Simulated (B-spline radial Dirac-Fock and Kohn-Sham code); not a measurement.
## Binding energies of Np⁺

System: Np⁺, configuration [Rn] 5f4 6d2 (an excited configuration); nuclear rms radius 5.7436 fm (A = 237).

Input file task.json (cfg lists n, l and occupation; rrms is the nuclear radius in fm):

```json
{"items": [{
  "Z": 93,
  "q": 1,
  "cfg": [[1, 0, 2], [2, 0, 2], [2, 1, 6], [3, 0, 2], [3, 1, 6], [3, 2, 10], [4, 0, 2], [4, 1, 6], [4, 2, 10], [4, 3, 14], [5, 0, 2], [5, 1, 6], [5, 2, 10], [5, 3, 4], [6, 0, 2], [6, 1, 6], [6, 2, 2]],
  "A": 237,
  "rrms": 5.7436,
  "do": ["binding"]
}]}
```

Launch: `python xray_run.py task.json out`

Method: multi-electron Dirac-Fock with separately optimised hole states, Breit and Lamb-shift corrections added in first order. Computed with a radial atomic solver. No correlation. Energies are counted from the vacuum level.

All terms are in eV, carry their sign (relaxation lowers the binding energy) and add up to the binding energy; ⟨r⟩ is the mean radius of the orbital in the initial state.

| subshell | −ε (Koopmans) | relaxation | Gaunt | retardation | QED | binding energy | ⟨r⟩ (bohr) |
| --- | --- | --- | --- | --- | --- | --- | --- |
| K | 119546.5 | -107.09 | -551.75 | 53.40 | -266.11 | 118675.0 | 0.013 |
| L1 | 22615.0 | -64.81 | -67.36 | 5.24 | -44.32 | 22443.8 | 0.056 |
| L2 | 21788.7 | -70.70 | -113.60 | 10.78 | -3.68 | 21611.5 | 0.045 |
| L3 | 17745.2 | -64.43 | -71.60 | 17.15 | -5.82 | 17620.5 | 0.055 |
| M1 | 5819.4 | -37.48 | -13.33 | 1.03 | -10.44 | 5759.1 | 0.145 |
| M2 | 5444.3 | -39.10 | -22.52 | 1.74 | -1.18 | 5383.2 | 0.136 |
| M3 | 4500.5 | -35.63 | -13.70 | 3.47 | -1.57 | 4453.0 | 0.154 |
| M4 | 3910.9 | -39.39 | -10.03 | 0.98 | 0.72 | 3863.1 | 0.133 |
| M5 | 3721.9 | -38.26 | -7.02 | 1.07 | 0.25 | 3678.0 | 0.139 |
| N1 | 1543.1 | -18.29 | -3.04 | 0.23 | -2.78 | 1519.3 | 0.314 |
| N2 | 1372.4 | -18.46 | -5.25 | 0.38 | -0.25 | 1348.8 | 0.313 |
| N3 | 1121.9 | -16.63 | -2.85 | 0.83 | -0.36 | 1102.9 | 0.348 |
| N4 | 849.3 | -16.92 | -1.61 | 0.13 | 0.21 | 831.1 | 0.345 |
| N5 | 803.0 | -16.39 | -0.90 | 0.16 | 0.10 | 786.0 | 0.355 |
| N6 | 443.7 | -17.24 | 0.12 | -0.10 | 0.19 | 426.6 | 0.344 |
| N7 | 431.6 | -16.95 | 0.44 | -0.10 | 0.15 | 415.2 | 0.349 |
| O1 | 363.8 | -8.20 | -0.64 | 0.04 | -0.68 | 354.3 | 0.658 |
| O2 | 294.6 | -7.89 | -1.09 | 0.07 | -0.04 | 285.6 | 0.684 |
| O3 | 234.8 | -6.96 | -0.52 | 0.17 | -0.07 | 227.4 | 0.759 |
| O4 | 129.9 | -6.14 | -0.16 | 0.00 | 0.06 | 123.7 | 0.849 |
| O5 | 120.8 | -5.86 | -0.03 | 0.01 | 0.03 | 114.9 | 0.876 |
| O6,7 | 14.95 | -3.06 | 0.12 | -0.02 | 0.02 | 12.01 | 1.396 |
| P1 | 64.95 | -2.39 | -0.11 | 0.00 | -0.14 | 62.31 | 1.469 |
| P2 | 42.82 | -2.02 | -0.17 | 0.01 | -0.01 | 40.63 | 1.626 |
| P3 | 32.34 | -1.51 | -0.07 | 0.03 | -0.01 | 30.78 | 1.858 |
| P4,5 | 9.85 | -0.37 | 0.00 | 0.00 | 0.00 | 9.49 | 3.109 |

For the deepest level, K (1s), the Breit terms make up -0.420 % of the binding energy, QED -0.224 % and orbital relaxation -0.090 %.
